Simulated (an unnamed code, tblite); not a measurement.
Cost and result up the ladder for PAsAsSb tetrahedron (SbAs₂P) (4 atoms). Total charge 0; singlet. Geometry: r2SCAN-D4/def2-SVP.

```xyz
4

P     1.2250   -0.7085    0.2090
As   -1.1038   -0.9555    0.3673
As   -0.0786    0.2727   -1.4784
Sb   -0.0425    1.3913    0.9021
```

The unnamed code on 4 threads of Intel Xeon on a shared host; xTB runs through tblite. Times are rough, summed over both states, and most runs start from the orbitals of an earlier one. PBE0-D4/def2-TZVP serves as the yardstick here, not as an exact answer. The other state is a doublet.

In the def2 sets Sb takes a core potential; there is no spin–orbit coupling. The xTB rows come from tblite. HOMO above LUMO, or a gap near zero within one spin, warns that the state may not be the lowest or that an electron is smeared out.

Raw xTB energies of ions are shifted by several eV.

| level | functions | wall time |
| --- | --- | --- |
| GFN2-xTB | 36 | – |
| GFN1-xTB | 36 | – |
| PBE-D4/def2-TZVP | 183 | 27 s |
| PBE0-D4/def2-TZVP (with forces) | 183 | 53 s |
| r2SCAN-D4/def2-TZVP | 183 | 59 s |

Task: Estimate what each level gives for the vertical IE (eV).

Result: 
```
                          level  vertical IE (eV)  difference from PBE0-D4/def2-TZVP (eV)                                     remarks
                       GFN2-xTB             12.08                                    3.48                                           –
                       GFN1-xTB             13.26                                    4.67                                           –
               PBE-D4/def2-TZVP              8.49                                   -0.11  gap within one spin near zero (+1 doublet)
PBE0-D4/def2-TZVP (with forces)              8.60                                    0.00                                           –
            r2SCAN-D4/def2-TZVP              8.62                                    0.02                                           –
```
